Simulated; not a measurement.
Species: In II. Configuration: [Kr] 4d10 5s2. Calculated with a radial shooting solver on a logarithmic mesh with Libxc functionals: scalar-relativistic Kohn-Sham, r2SCAN, spin-polarised, spherical densities, finite nucleus; meta-GGA in the generalised Kohn-Sham scheme; Fermi nuclear charge, rms radius 4.6156 fm.

Normalised radial functions P(r) = r R(r), r in bohr:

r              4s       4p       4d
0.001569   0.0764   0.0020   0.0000
0.002417   0.1094   0.0043   0.0000
0.003693   0.1517   0.0090   0.0001
0.005689   0.2034   0.0193   0.0002
0.008693   0.2540   0.0400   0.0008
0.01328    0.2829   0.0801   0.0025
0.02046    0.2482   0.1534   0.0080
0.03127    0.1000   0.2638   0.0237
0.04778   -0.1724   0.3863   0.0647
0.07359   -0.4368   0.4169   0.1590
0.1125    -0.3532   0.1803   0.3198
0.1732     0.2536  -0.3482   0.4891
0.2647     0.7085  -0.6480   0.4489
0.4045     0.0622  -0.0772  -0.0092
0.623     -1.0863   0.9485  -0.7019
0.952     -1.1168   1.1248  -0.9956
1.455     -0.4131   0.5288  -0.7226
2.241     -0.0525   0.1007  -0.3067
3.424     -0.0020   0.0070  -0.0747
5.274     0.0000   0.0001  -0.0078
8.059     0.0000   0.0000  -0.0002

4s: eigenvalue -130.46 eV, 3 radial nodes at r = 0.0372, 0.149, 0.414 bohr, <r> = 0.851 bohr, 90 % of the charge inside 1.23 bohr. 4p: eigenvalue -87.962 eV, 2 radial nodes at r = 0.132, 0.418 bohr, <r> = 0.924 bohr, 90 % of the charge inside 1.36 bohr. 4d: eigenvalue -26.713 eV, 1 radial node at r = 0.402 bohr, <r> = 1.18 bohr, 90 % of the charge inside 1.85 bohr.

The calculation behind this took 0.19 s (wall time) on one thread of Arm Neoverse V2. The host was shared, so the time is rough.
